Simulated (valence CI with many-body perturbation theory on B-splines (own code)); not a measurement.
Cf58+: E2, M1 decay

Method: relativistic CI+MBPT: four valence electrons over a frozen Dirac-Fock core [Kr], a basis of 9 s, 9 p, 10 d, 8 f, 5 g, 3 h, 1 i functions for each j, with the one-electron correlation potential Σ1, the two-electron term Σ2, the three-electron term Σ3, Breit, model QED; selected CI, second order for the rest (own B-spline code, finite nucleus).

No measured spectrum was set against this ion. As an estimate, large intervals hold to a few tenths of a per cent, small ones and those within an open d or f shell to about a per cent. The list stops below the first excitations out of the core. Only levels of the ground parity were solved; by the run's estimate the other parity begins above the list, which can be wrong where configurations are misplaced.

Lines 1 to 39 of 39 in falling wavelength, among levels below 203.52 eV, chosen from the decays that carry over 1 % of a level's rate. Wavelengths and rates use the calculated energies. Electric multipoles are in the length gauge, E1 and E2 with the static RPA response of the core. S is in atomic units (e²a₀⁴ for E2 and M2, e²a₀⁶ for E3), for M1 in squared Bohr magnetons. Weak lines are less certain than strong ones. Lines between different terms over intervals too small for the method are left out, as are lines whose strength nearly cancels. The highest levels of a list are the least certain.

Levels are named by their leading jj configuration (3d3/2^4 stands for four electrons in 3d with j = 3/2), which in mixed levels can hold well under half, so a name can repeat and another be missing. Letters in brackets count levels of one name in rising energy.

```csv
λ vac (nm),Upper,Lower,Type,A (s⁻¹),S (a.u.)
747.4,(4d3/2^3 4d5/2) J=3,(4d3/2^3 4d5/2) J=2,M1,2.11e+01,2.29e+00
593.6,(4d3/2^2 4d5/2^2) J=6,(4d3/2^2 4d5/2^2) J=5,M1,3.06e+01,3.09e+00
331.3,(4d3/2^3 4d5/2) J=3,(4d3/2^3 4d5/2) J=4,M1,1.82e+02,1.72e+00
131.4,(4d3/2^3 4d5/2) J=2,(4d3/2^3 4d5/2) J=1,M1,4.47e+03,1.88e+00
117.0,(4d3/2^2 4d5/2^2) J=2 [d],(4d3/2^2 4d5/2^2) J=2 [c],M1,4.53e+03,1.35e+00
47.10,(4d3/2^2 4d5/2^2) J=2 [d],(4d3/2^2 4d5/2^2) J=3 [a],M1,5.32e+03,1.03e-01
39.76,(4d3/2^2 4d5/2^2) J=0 [b],(4d3/2^2 4d5/2^2) J=1,M1,6.30e+04,1.47e-01
18.00,(4d3/2^2 4d5/2^2) J=2 [a],(4d3/2^3 4d5/2) J=3,M1,1.63e+05,1.76e-01
17.57,(4d3/2^2 4d5/2^2) J=2 [a],(4d3/2^3 4d5/2) J=2,M1,1.34e+06,1.35e+00
17.38,(4d3/2^2 4d5/2^2) J=4 [a],(4d3/2^3 4d5/2) J=3,M1,5.33e+05,9.33e-01
17.18,(4d3/2^2 4d5/2^2) J=3 [a],(4d3/2^3 4d5/2) J=3,M1,2.99e+06,3.93e+00
16.79,(4d3/2^2 4d5/2^2) J=3 [a],(4d3/2^3 4d5/2) J=2,M1,2.09e+06,2.57e+00
16.51,(4d3/2^2 4d5/2^2) J=4 [a],(4d3/2^3 4d5/2) J=4,M1,4.62e+06,6.94e+00
16.49,(4d3/2^3 4d5/2) J=1,(4d3/2^4) J=0,M1,5.13e+06,2.56e+00
15.84,(4d3/2^2 4d5/2^2) J=5,(4d3/2^3 4d5/2) J=4,M1,2.45e+06,3.97e+00
15.73,(4d3/2^2 4d5/2^2) J=3 [b],(4d3/2^3 4d5/2) J=3,M1,7.38e+05,7.45e-01
15.66,(4d3/2^2 4d5/2^2) J=1,(4d3/2^3 4d5/2) J=2,M1,4.50e+06,1.92e+00
15.53,(4d3/2^2 4d5/2^2) J=4 [b],(4d3/2^3 4d5/2) J=3,M1,9.55e+05,1.19e+00
15.50,(4d3/2^2 4d5/2^2) J=2 [a],(4d3/2^3 4d5/2) J=1,M1,6.88e+06,4.75e+00
15.43,(4d3/2^2 4d5/2^2) J=0 [a],(4d3/2^3 4d5/2) J=1,M1,1.09e+07,1.49e+00
15.43,(4d3/2^2 4d5/2^2) J=6,(4d3/2^3 4d5/2) J=4,E2,1.86e+03,1.88e-03
15.40,(4d3/2^2 4d5/2^2) J=3 [b],(4d3/2^3 4d5/2) J=2,M1,7.82e+04,7.41e-02
15.37,(4d3/2^2 4d5/2^2) J=2 [b],(4d3/2^3 4d5/2) J=3,M1,3.34e+04,2.25e-02
15.06,(4d3/2^2 4d5/2^2) J=2 [b],(4d3/2^3 4d5/2) J=2,M1,1.32e+06,8.39e-01
15.01,(4d3/2^2 4d5/2^2) J=3 [b],(4d3/2^3 4d5/2) J=4,M1,2.31e+06,2.03e+00
14.83,(4d3/2^2 4d5/2^2) J=4 [b],(4d3/2^3 4d5/2) J=4,M1,1.39e+04,1.52e-02
14.65,(4d3/2^3 4d5/2) J=2,(4d3/2^4) J=0,E2,7.91e+03,2.38e-03
14.10,(4d3/2^2 4d5/2^2) J=2 [c],(4d3/2^3 4d5/2) J=3,M1,3.70e+06,1.92e+00
13.84,(4d3/2^2 4d5/2^2) J=2 [c],(4d3/2^3 4d5/2) J=2,M1,1.24e+06,6.11e-01
13.66,(4d3/2^2 4d5/2^2) J=4 [c],(4d3/2^3 4d5/2) J=3,M1,1.33e+06,1.13e+00
13.51,(4d3/2^2 4d5/2^2) J=2 [b],(4d3/2^3 4d5/2) J=1,M1,1.44e+05,6.60e-02
12.59,(4d3/2^2 4d5/2^2) J=2 [d],(4d3/2^3 4d5/2) J=3,M1,6.23e+04,2.30e-02
12.59,(4d3/2^2 4d5/2^2) J=2 [d],(4d3/2^3 4d5/2) J=3,E2,1.19e+04,1.68e-03
12.38,(4d3/2^2 4d5/2^2) J=2 [d],(4d3/2^3 4d5/2) J=2,M1,1.38e+05,4.86e-02
12.38,(4d3/2^2 4d5/2^2) J=2 [d],(4d3/2^3 4d5/2) J=2,E2,4.17e+03,5.41e-04
11.31,(4d3/2^2 4d5/2^2) J=2 [d],(4d3/2^3 4d5/2) J=1,M1,7.48e+03,2.01e-03
11.23,(4d3/2^2 4d5/2^2) J=0 [b],(4d3/2^3 4d5/2) J=2,E2,3.09e+04,4.94e-04
10.35,(4d3/2^2 4d5/2^2) J=0 [b],(4d3/2^3 4d5/2) J=1,M1,9.44e+05,3.88e-02
6.709,(4d3/2^2 4d5/2^2) J=2 [d],(4d3/2^4) J=0,E2,3.77e+03,2.29e-05
```

Time and hardware: the calculation behind this took 2 min on one thread of Intel Xeon Platinum 8488C (Sapphire Rapids). The host was shared with other jobs.
